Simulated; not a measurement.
Gas-phase reaction R1 → P1, each structure at its B3LYP-D3(BJ)/def2-TZVP stationary point, reached from a drawn start; harmonic modes at that level show minima.
R1, CH2F2 (SMILES FCF) (charge 0, multiplicity 1):
| atom | x (Å) | y (Å) | z (Å) |
|---|---|---|---|
| F | -1.0834 | -0.7467 | -0.0675 |
| C | -0.0023 | 0.0779 | 0.0086 |
| F | 1.1266 | -0.6773 | -0.0892 |
| H | -0.0083 | 0.5736 | 0.9808 |
| H | -0.0324 | 0.7724 | -0.8327 |
P1, CH2F2 (SMILES F.[CH]F) (charge 0, multiplicity 1):
```
atom    x (Å)    y (Å)    z (Å)
----  -------  -------  -------
C      0.0751   0.0001   0.6204
H      0.9116   0.0000   1.3561
F     -0.9960   0.0000   1.3466
H      0.0159   0.0001  -1.1833
F     -0.0065  -0.0001  -2.1399
```

P less R. No zero-point or thermal terms. One arrangement of each flexible species, with no search for the lowest. No counterpoise correction.

Cores are frozen in the correlated methods. CBS: X⁻³ extrapolation of the correlation energy, Hartree–Fock from the larger set.

Run with an electronic-structure code (Gaussian orbitals). No computed number here is a measurement.

### Question
What reaction energy does MP2/CBS(aug-cc-pVTZ, aug-cc-pVQZ) + ΔCCSD(T)/aug-cc-pVTZ give?

### Answer
73.5 kcal/mol

### Question
What is the computed reaction energy (PBE0/def2-TZVPPD)?

### Answer
77.6 kcal/mol

### Question
What is the computed reaction energy (MP2/aug-cc-pVTZ)?

### Answer
76.6 kcal/mol

The program is a first-principles code.
